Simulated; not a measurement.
Gas-phase electronic energies from the program, PBE0-D4/def2-TZVP geometries. CCSD(T)/CBS adds triple-zeta CCSD(T) − MP2 to the extrapolated MP2 energy (def2 sets, frozen cores). This one scheme is used for every species, atoms too. For atomizations the MP2-based limit and the directly extrapolated one differ by several kJ/mol either way, and by 10 to 25 for some Ge, Se and Sn compounds, so smaller differences from it don't rank the levels. Functionals use def2-TZVPP. Open shells (•) are unrestricted, without spin–orbit coupling. Spin–orbit coupling would lower the free atoms: a little for C, S, Si. Each species was taken in one conformer, which may not be the lowest.

`CSC[SiH3]` → 2 C• + 8 H• + S• + Si•  (atomization)

`CSC[SiH3]`:

```xyz
12

C     0.849    1.577    1.477
S     0.180   -0.073    1.236
C    -0.116   -0.049   -0.535
Si   -0.826   -1.693   -1.114
H     1.070    1.680    2.540
H     0.123    2.340    1.192
H     1.771    1.713    0.910
H     0.818    0.138   -1.074
H    -0.822    0.749   -0.792
H    -1.061   -1.617   -2.581
H    -2.114   -1.970   -0.429
H     0.127   -2.795   -0.830
```

(1) What is ΔE at CCSD(T)/CBS? (An estimate is asked.)

(2) What do these levels give: PBE-D4, BLYP-D4, PBE0-D4, B2PLYP, PBE-QIDH, r2SCAN, PBE0, r2SCANh, r2SCAN0, CAM-B3LYP, MP2/def2-TZVPP, MP2/def2-QZVPP? (Best estimate.)

Largest T1 diagnostic among the species: 0.012.

## Answers

(1) Computed: +978.2 kcal/mol.

(2) The calculation gave: PBE-D4 984.8, BLYP-D4 969.2, PBE0-D4 977.0, B2PLYP 965.0, PBE-QIDH 971.5, r2SCAN 977.3, PBE0 972.1, r2SCANh 973.9, r2SCAN0 969.3, CAM-B3LYP 974.5, MP2/def2-TZVPP 957.0, MP2/def2-QZVPP 971.1 kcal/mol.

From BLYP to BHLYP (50 % exact exchange), in def2-TZVPP and without D4, ΔE moves by −3.9 kcal/mol: exact exchange takes away binding that semilocal exchange gives to molecules. The D4 term adds +9.4 kcal/mol with B3LYP and +4.9 kcal/mol with PBE0; it sums over pairs of atoms, weighted by their polarisabilities, and B3LYP, whose exchange is more repulsive, gets the larger term.

B3LYP here is the variant with VWN-RPA as its local correlation; programs differ in this.

Wall times of runs on species here (12 atoms): BLYP-D4/def2-TZVPP single point, 2.1 s; PBE-D4/def2-TZVPP single point, 2.5 s; PBE0-D4/def2-TZVPP single point, 3.1 s; MP2/def2-QZVPP single point, 23 s; CCSD(T)/def2-TZVPP single point, 1.9 min; PBE0-D4/def2-TZVP vibrational analysis, 2.2 min. They ran on 4 threads of Arm Neoverse V2. The hosts were shared, so the times are rough. The program was a development build.
